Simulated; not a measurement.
An input meant for ZnMeEt (C₃H₈Zn) (charge 0, singlet).

```yaml
crystal:
  periodic: [false, false, false]
  atoms:
    - {symbol: Zn, position_ang: [-0.268049, -0.378477, 0.702568]}
    - {symbol: C, position_ang: [-0.275145, -0.403605, 2.639434]}
    - {symbol: H, position_ang: [-0.718293, 0.516233, 3.058110]}
    - {symbol: H, position_ang: [0.745334, -0.490152, 3.050412]}
    - {symbol: H, position_ang: [-0.857946, -1.254208, 3.033207]}
    - {symbol: C, position_ang: [-0.265944, -0.360082, -1.244463]}
    - {symbol: C, position_ang: [0.545894, 0.774222, -1.881202]}
    - {symbol: H, position_ang: [-1.315301, -0.313084, -1.593644]}
    - {symbol: H, position_ang: [0.110187, -1.337903, -1.601774]}
    - {symbol: H, position_ang: [0.516335, 0.741790, -2.985508]}
    - {symbol: H, position_ang: [0.172899, 1.769182, -1.584506]}
    - {symbol: H, position_ang: [1.610027, 0.736063, -1.592634]}
basis:
  gaussian: {orbitals: def2-mTZVPP}
total_charge: -2
hamiltonian: {xc: {name: HSE06}, dispersion: d3bjatm}
scf: {lower_state_search: off}
output: {forces: true}
```

```sh
$ dft run in.yaml --threads 4 --pin off --events-out ev --progress --plain --max-ram 3916MiB
```

It prints (some lines left out):

```
Functional definition: HSE06
1278 factors; integrals over basis functions are off by at most 1.3e-3 eV
101 factors; integrals over basis functions are off by at most 4.5e-7 eV
mean field evaluation 1: about -51638.9721 eV, gradient 4.6e1 eV
mean field evaluation 2: about -51634.5707 eV, gradient 8.2e1 eV
mean field evaluation 4: about -51642.6277 eV, gradient 3.9e0 eV
mean field evaluation 8: about -51642.8351 eV, gradient 3.6e-1 eV
mean field evaluation 16: about -51642.8351 eV, gradient 9.3e-4 eV
a density is far from that of the atoms, so the factors are made again for it
1303 factors; integrals over basis functions are off by at most 1.3e-3 eV
101 factors; integrals over basis functions are off by at most 4.2e-7 eV
mean field -51642.83365775 eV, -1897.8391321522 hartree, gradient 3.5e-6 eV, S^2 0.000000; 0 other end points of the search recorded, 0 dependent functions left out
reference -51642.83370270 eV, -1897.8391338042 hartree; 29, 29 occupied and 101, 101 virtual orbitals, 1303 factors
Total energy: -51642.96504232 eV, -1897.8439604462 hartree
Atom 0 at    -0.268049    -0.378477     0.702568 Å, force     0.085518     0.116967     0.191685 eV/Å
Atom 1 at    -0.275145    -0.403605     2.639434 Å, force    -0.057837    -0.089555     1.146022 eV/Å
Atom 2 at    -0.718293     0.516233     3.058110 Å, force    -0.069586     0.149151    -0.033733 eV/Å
Atom 3 at     0.745334    -0.490152     3.050412 Å, force     0.162724    -0.011285    -0.036413 eV/Å
Atom 4 at    -0.857946    -1.254208     3.033207 Å, force    -0.118938    -0.173083     0.018252 eV/Å
Atom 5 at    -0.265944    -0.360082    -1.244463 Å, force    -0.027476    -0.028984    -1.134291 eV/Å
Atom 6 at     0.545894     0.774222    -1.881202 Å, force    -0.009906    -0.008986    -0.620462 eV/Å
Atom 7 at    -1.315301    -0.313084    -1.593644 Å, force    -0.000070     0.072379     0.095930 eV/Å
Atom 8 at     0.110187    -1.337903    -1.601774 Å, force     0.069362     0.022454     0.095543 eV/Å
Atom 9 at     0.516335     0.741790    -2.985508 Å, force     0.065292     0.091380    -0.067017 eV/Å
Atom 10 at     0.172899     1.769182    -1.584506 Å, force     0.005578    -0.109793     0.171920 eV/Å
Atom 11 at     1.610027     0.736063    -1.592634 Å, force    -0.104661    -0.030643     0.172565 eV/Å
Dipole moment:     0.148988     0.213062    -0.720099 e Å
Checks for a lower state left out: stability, starts, cluster_reference, orbital_swaps, neighbouring_geometries, increment
```

In this input the charge is far from what the species holds (-2 typed, 0 meant). Self-consistency was reached. The result belongs to that input, not to the species as meant.

HSE06 is defined as in plane-wave codes, on full-range PBE exchange. A multiply charged anion in the gas phase is held together partly by the finite basis. The highest occupied level of an anion often lies above zero with these methods, and sets without diffuse functions describe the outer electron poorly.

Timing: the calculation behind this (12 atoms in its input) took 3 s of wall time on 4 threads of Arm Neoverse V1. The host was shared with other jobs. The program was a development build.
